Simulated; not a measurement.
Input (CCSD(T)/6-31G):

Input:
```yaml
crystal:
  periodic: [false, false, false]
  atoms:
    - {symbol: Ge, position_ang: [-0.01104719, -0.02428911, 0.76784213]}
    - {symbol: Br, position_ang: [1.09411213, -1.62548576, -0.38711500]}
    - {symbol: Br, position_ang: [-1.08401184, 1.64769295, -0.31491209]}
basis:
  gaussian:
    orbitals: 6-31G
total_charge: 1
magnetization: {spin_polarized: true, initial_magnetization: 1}
correlation: {method: ccsd_t, electrons: outside_noble_gas}
```

Output:

```
Functional definition: HF
integrals: 0.12 GiB planned
778 factors; integrals over basis functions are off by at most 5.6e-4 eV
mean field: 0.59 GiB planned
mean field evaluation 1: about -196432.7141 eV, gradient 1.7e1 eV
mean field evaluation 2: about -196432.7207 eV, gradient 1.7e1 eV
mean field evaluation 4: about -196435.0682 eV, gradient 1.8e0 eV
mean field evaluation 8: about -196435.1461 eV, gradient 1.5e-1 eV
mean field evaluation 16: about -196435.1122 eV, gradient 9.1e-1 eV
mean field evaluation 32: about -196433.0740 eV, gradient 1.0e0 eV
mean field evaluation 64: about -196432.9438 eV, gradient 9.5e-3 eV
mean field evaluation 96: about -196431.6537 eV, gradient 6.2e-4 eV
mean field evaluation 128: about -196431.5660 eV, gradient 9.1e-4 eV
mean field evaluation 160: about -196432.8979 eV, gradient 8.6e-1 eV
mean field evaluation 192: about -196431.3835 eV, gradient 4.0e0 eV
mean field evaluation 224: about -196431.6537 eV, gradient 9.7e-3 eV
mean field -196435.14729512 eV, -7218.8585145706 hartree, gradient 5.0e-6 eV, S^2 0.776887; 7 other end points of the search recorded, 0 dependent functions left out
determinant -196435.14729512 eV, -7218.8585145706 hartree, with singles and doubles -196438.87438211 eV, -7218.9954824912 hartree
determinant -196432.98284777 eV, -7218.7789725978 hartree, with singles and doubles -196437.02438494 eV, -7218.9274963493 hartree
determinant -196432.94376076 eV, -7218.7775361764 hartree, with singles and doubles -196436.95597440 eV, -7218.9249823080 hartree
determinant -196432.42776039 eV, -7218.7585735127 hartree, with singles and doubles -196436.21129540 eV, -7218.8976158596 hartree
determinant -196431.73420352 eV, -7218.7330857677 hartree, with singles and doubles -196436.10755510 eV, -7218.8938034739 hartree
determinant -196431.65367604 eV, -7218.7301264373 hartree, with singles and doubles -196435.10729904 eV, -7218.8570447419 hartree
42 core orbitals not correlated
reference -196435.14729512 eV, -7218.8585145706 hartree; 9, 8 occupied and 36, 37 virtual orbitals, 778 factors
second order -3.24673963 eV of doubles, -0.00000000 eV of singles
coupled cluster: 0.16 GiB planned
cycle   1  -3.75680278 eV  change   -4.7e-1 eV  update   1.6e-2
cycle   2  -3.77258402 eV  change   -1.6e-2 eV  update   4.2e-3
cycle   3  -3.77489381 eV  change   -2.3e-3 eV  update   2.0e-3
cycle   4  -3.77606577 eV  change   -1.2e-3 eV  update   1.1e-3
cycle   5  -3.77613315 eV  change   -6.7e-5 eV  update   6.6e-4
cycle   6  -3.77639500 eV  change   -2.6e-4 eV  update   2.7e-4
cycle   7  -3.77636255 eV  change    3.2e-5 eV  update   9.9e-5
cycle   8  -3.77634643 eV  change    1.6e-5 eV  update   3.8e-5
cycle   9  -3.77634076 eV  change    5.7e-6 eV  update   1.4e-5
perturbative correction -0.16129025 eV, -0.0059273073 hartree
Total energy: -196439.08492613 eV, -7219.0032198411 hartree
```
